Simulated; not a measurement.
PBE against B3LYP (VWN5) for H8O2Si3 (SMILES O[Si](O)([SiH3])[SiH3]), multiplicity 1. Each level is taken at its own relaxed geometries (where no basis is named, def2-TZVP; DFT functionals carry a dispersion term only where D3 is named).

The structure compared is the lowest at B3LYP (VWN5) among those that both levels reach and that pass the checks made (modes over 15 cm⁻¹, clear bonding, no singlet with degenerate open orbitals and, where defined, T1 under 0.022 for singlets or 0.03 for open shells and <S²> within 0.1 of the pure value). Its geometry at B3LYP (VWN5):

```xyz
13

O      0.2602    -1.1491     1.6218
Si    -0.0861     0.0439     0.5193
O     -0.7336     1.3901     1.2454
Si    -1.6383    -0.9875    -0.9308
Si     1.8751     0.8669    -0.5068
H      0.9250    -0.9713     2.2945
H     -1.5824     1.3062     1.6908
H     -1.9596    -0.0790    -2.0611
H     -1.0995    -2.2540    -1.4845
H     -2.9010    -1.2828    -0.2031
H      2.8511     1.2999     0.5281
H      2.5100    -0.2018    -1.3197
H      1.5790     2.0185    -1.3940
```
Charge 0, spin multiplicity 1.

| quantity | PBE | B3LYP (VWN5) | PBE − B3LYP (VWN5) |
|---|---|---|---|
| O[Si](O)([SiH3])[SiH3] (Cs) above O[Si](O)([SiH3])[SiH3] (C2) [another conformation or arrangement] (kcal/mol) | 1.1 | 1.2 | -0.1 |
| O[Si](O)([SiH3])[SiH3] (C1) above O[Si](O)([SiH3])[SiH3] (C2) [another conformation, H–O–Si–O torsions 54/158° against 64°] (kcal/mol) | 1.3 | 1.4 | -0.1 |
| mean O–H bond (Å) | 0.971 | 0.962 | +0.009 |
| mean O–Si bond (Å) | 1.674 | 1.661 | +0.013 |
| mean Si–H bond (Å) | 1.498 | 1.485 | +0.013 |
| mean Si–Si bond (Å) | 2.361 | 2.361 | -0.001 |
| highest mode (cm⁻¹) | 3732 | 3836 | -104 |
| harmonic zero-point energy (kcal/mol) | 47.68 | 49.25 | -1.57 |

Energy differences are electronic, without zero-point terms. The ab initio and DFT runs are restricted. Only some starts were tried; other isomers or loose complexes may lie lower. Modes are matched by rank, not by symmetry. 

B3LYP (VWN5) is itself an approximate functional, so these are differences between two approximations. Differences are taken before rounding.
Bonds are judged by distance (1.2 times the sum of covalent radii, 1.32 for bridging hydrogen, 1.5 where pieces are held stiffly; atoms across a flat four-ring of two O, N, S or halogen bridges, and doubly bridged s-block atoms, are not joined).
